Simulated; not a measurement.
Starting geometry of a relaxation: GeH3, start shape: trigonal planar.

```xyz
4

Ge     0.0000     0.0000     0.0000
H      1.4656     0.0000     0.0000
H     -0.7328     1.2692     0.0000
H     -0.7328    -1.2692     0.0000
```
Charge 0, spin multiplicity 2.

### Question
What does the optimisation end at, by PBE/def2-TZVP, unrestricted as run?

### Answer
After 4 energy evaluations the energy has fallen by 2.50 kcal/mol and the intended bonds are there, in a shape that is trigonal planar. The end point (D3h): first-order saddle, 621i cm⁻¹. The lowest imaginary mode moves mainly H2, H3, H4. The symmetry of the start probably held the run here.
Displaced along the imaginary mode, the structure relaxes by a further 4.56 kcal/mol and now the bonds are those of the previous point, in a shape that is pyramidal, angles summing to 333° (now against before: sorted bond angles differing by up to 9°). The end point (C3v): minimum.

Final geometry:
Bonds (Å): Ge1–H2 1.551, Ge1–H3 1.551, Ge1–H4 1.551; angles (°): H2–Ge1–H3 110.9, H2–Ge1–H4 110.9, H3–Ge1–H4 110.9.

At the end point <S²> = 0.75. Bonds are judged by distance (1.2 times the sum of covalent radii, 1.32 for bridging hydrogen, 1.5 where pieces are held stiffly; atoms across a flat four-ring of two O, N, S or halogen bridges, and doubly bridged s-block atoms, are not joined).
